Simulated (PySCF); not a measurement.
Isomers of C4H12GeO and their computed core-level spectra.

Computed, not measured: PySCF 2.14.0, delta-SCF UKS SCAN, pcX-2 on the ionised atom, pcseg-1 elsewhere, spin-free X2C. Geometries: PBE0-D3(BJ)/def2-SVP; isolated species, one conformer each.

Line lists (1s up to Mg, 2p3/2 beyond, nothing for Ge; areas count atoms within a level, one atom standing for each set equivalent by bonding):
1. C 1s: 290.48 (area 3), 291.93 (area 1) eV; O 1s: 537.04 eV
2. C 1s: 290.02 (area 3), 291.79 (area 1) eV; O 1s: 536.89 eV
3. C 1s: 290.30 (area 2), 290.35 (area 1), 291.80 (area 1) eV; O 1s: 536.98 eV

Structures:
A. `C[O][Ge]([CH3])([CH3])[CH3]` (Ge(OMe)Me3)
B. `[H][Ge]([H])([H])[O]C(C)(C)C` (Ge(OtBu)H3)
C. `[H][Ge]([H])([CH3])[O]C(C)C` (GeH2Me(OiPr))

Task: Which list belongs to which compound?

Result: 
- 1 = B: another candidate has the same counts of sites, so positions decide. C 1s: 290.48 carbon bonded to C and 3 H (×3), 291.93 carbon bonded to 3 C and O; O 1s: 537.04 oxygen bonded to C and Ge.
- 2 = A: another candidate has the same counts of sites, so positions decide. C 1s: 290.02 carbon bonded to Ge and 3 H (×3), 291.79 carbon bonded to O and 3 H; O 1s: 536.89 oxygen bonded to C and Ge.
- 3 = C: no other candidate has these counts of sites. C 1s: 290.30 carbon bonded to C and 3 H (×2), 290.35 carbon bonded to Ge and 3 H, 291.80 carbon bonded to 2 C, O and H; O 1s: 536.98 oxygen bonded to C and Ge.

Cost: 3 timed runs behind this (inputs of 18 atoms) took 47 to 96 s of wall time each, on one thread of various AMD EPYC, Arm Neoverse and Intel Xeon processors. The hosts were shared with other jobs, which can slow a run.
